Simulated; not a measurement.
Reactions of `[OH][Zn][O][SiH3]`.

Gas-phase electronic energies from the program, PBE0-D4/def2-TZVP geometries. CCSD(T)/CBS is the MP2 limit (def2-TZVPP, def2-QZVPP) plus CCSD(T) − MP2 in def2-TZVPP, frozen cores. This one scheme is used for every species, atoms too. Functionals use def2-TZVPP. B3LYP here is the variant with VWN-RPA as its local correlation; programs differ in this. No spin–orbit coupling; open shells (•) take unrestricted orbitals. Spin–orbit coupling would lower the free atoms: a little for O, Si. Bonds to Zn are less sure, by a few kJ/mol each and by 10 to 20 or more in all where they break to atoms, as the def2 sets lack core-valence functions. Scalar relativity is left out up to krypton. One conformer a species, not always the lowest.

| reaction | MP2/CBS(def2) (kJ/mol) | HF/CBS(def2) (kJ/mol) | PBE0-D4 (kJ/mol) | B3LYP-D4 (kJ/mol) | CCSD(T)/CBS(def2) (kJ/mol) |
| --- | --- | --- | --- | --- | --- |
| `[OH][Zn][O][SiH3]` + `CNC` → `C[N](C)[Zn][O][SiH3]` + H₂O | 27 | 49 | 28 | 30 | 30 |
| `[OH][Zn][O][SiH3]` + CH₃SH → `C[S][Zn][OH]` + `O[SiH3]` | -27 | -14 | -33 | -26 | -25 |
| `[OH][Zn][O][SiH3]` → 4 H• + 2 O• + Si• + Zn (atom) | 2581 | 1758 | 2432 | 2452 | 2510 |
| `[OH][Zn][O][SiH3]` + H₂S → `[OH][Zn][SH]` + `O[SiH3]` | -39 | -32 | -46 | -38 | -37 |
| `[OH][Zn][O][SiH3]` + NH₃ → `[NH2][Zn][OH]` + `O[SiH3]` | 44 | 62 | 40 | 43 | 46 |
| `[OH][Zn][O][SiH3]` + SiH₄ → `[OH][Zn][SiH3]` + `O[SiH3]` | 28 | 46 | 6 | 17 | 24 |
| `[OH][Zn][O][SiH3]` + HCl → `[SiH3][O][Zn][Cl]` + H₂O | -96 | -116 | -98 | -92 | -98 |
| `[OH][Zn][O][SiH3]` + `CC1=C[SiH2]1` → `[SiH3]C1=C[SiH2]1` + `C[O][Zn][OH]` | 181 | 187 | 165 | 166 | 174 |
| `[OH][Zn][O][SiH3]` + H₂ → `[SiH3][O][ZnH]` + H₂O | 13 | -8 | -7 | -2 | 5 |
| `[OH][Zn][O][SiH3]` + CH₃OH → `C[O][Zn][OH]` + `O[SiH3]` | 33 | 42 | 30 | 29 | 33 |

Largest T1 diagnostic: 0.017, for Zn (atom).

Wall times of runs on species here (2 to 15 atoms): CCSD(T)/def2-TZVPP single point (12 runs), 0.1 to 73 s each on 2 to 4 threads; PBE0-D4/def2-TZVP vibrational analysis (20 runs), 0.15 s to 2.9 min each on 2 to 4 threads, plus one NVIDIA H100 GPU for one of the runs. They ran on various AMD EPYC, Arm Neoverse and Intel Xeon processors (where recorded). Some hosts and some GPUs were shared, and the program was a development build.
